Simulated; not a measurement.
Reaction (redistribution): `[CH3][SnH]([OH])[F]` + `C[SiH](O)O` → `[OH][SnH2][F]` + `CO[SiH](C)O`

Gas-phase electronic energies from the program, PBE0-D4/def2-TZVP geometries. CCSD(T)/CBS adds triple-zeta CCSD(T) − MP2 to the extrapolated MP2 energy (def2 sets, frozen cores). Functionals use def2-TZVPP. Elements past krypton have def2 core potentials. For Sn outer-core shells are correlated without core-valence functions, which leaves a few kJ/mol of doubt a bond. One conformer a species, not always the lowest.

CCSD(T)/CBS gives +102.1 kJ/mol.

(1) Another level gave +87.9 kJ/mol. Which?
A. SCS-MP2/def2-TZVPP
B. ωB97X-V/def2-TZVPP
C. ωB97M-V/def2-TZVPP
D. MP2/def2-TZVPP

Largest T1 diagnostic among the species: 0.014.

## Answers

(1) B. ωB97X-V 87.9, ωB97M-V 92.6, MP2/def2-TZVPP 105.6, SCS-MP2/def2-TZVPP 97.2 kJ/mol.

In def2-TZVPP, CCSD(T) changes the Hartree–Fock value by +16.8 kJ/mol (the triples alone add +1.6 kJ/mol) and MP2 changes it by +26.1 kJ/mol.

CCSD(T)/CBS has its own doubt, a few kJ/mol and more with outer-core shells, so smaller differences from it don't rank the levels.

Wall-clock times of runs on species here: PBE0-D4/def2-TZVP vibrational analysis (3 runs), 45 s to 1.9 min each. They ran on 2 to 4 threads of AMD EPYC 7R13 (where recorded). Some shared hosts; development build.
